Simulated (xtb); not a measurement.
Someone meant to run GFN2-xTB run with xtb 6.7.1 on Cl4Zr, charge +1, doublet, geometry from GFN2-xTB (such geometries of metal compounds can be far from the true shape) (the multiplicity is a formal guess), atoms displaced at random by about 0.06 Å a coordinate.

Here is a job for xtb.
```
$ xtb mol.xyz --gfn 2 --chrg 1 --uhf 1 --opt --alpb thhf --json

# file mol.xyz
5

Zr    -0.02928374     0.01652453    -0.04563904
Cl     1.86036706    -0.63373638    -1.37213813
Cl     0.58062268     0.49282923     2.16110904
Cl    -0.97713267     1.90683642    -0.93319149
Cl    -1.57136386    -1.79580203     0.04283947
```

The log (banner, timings and long lists left out):

```
   ID    Z sym.   atoms
    1   40 Zr     1
    2   17 Cl     2-5

           -------------------------------------------------
          |                Calculation Setup                |
           -------------------------------------------------

########################################################################
[ERROR] Program stopped due to fatal error
-2- Could not setup defaults
-1- solv_model_loadInternalParam: solvent: 'thhf' is not parametrized
########################################################################
```

### Question
Why isn't this the intended calculation, and what should change?

### Answer
The solvent name is misspelt. The program stops before any SCF cycle: `-1- solv_model_loadInternalParam: solvent: 'thhf' is not parametrized`. Mend: a solvent from the ALPB list, or none as in the mended run.
```diff
-$ xtb mol.xyz --gfn 2 --chrg 1 --uhf 1 --opt --alpb thhf --json
+$ xtb mol.xyz --gfn 2 --chrg 1 --uhf 1 --opt --json
```
The mended run converges to -19.53631 Eh.
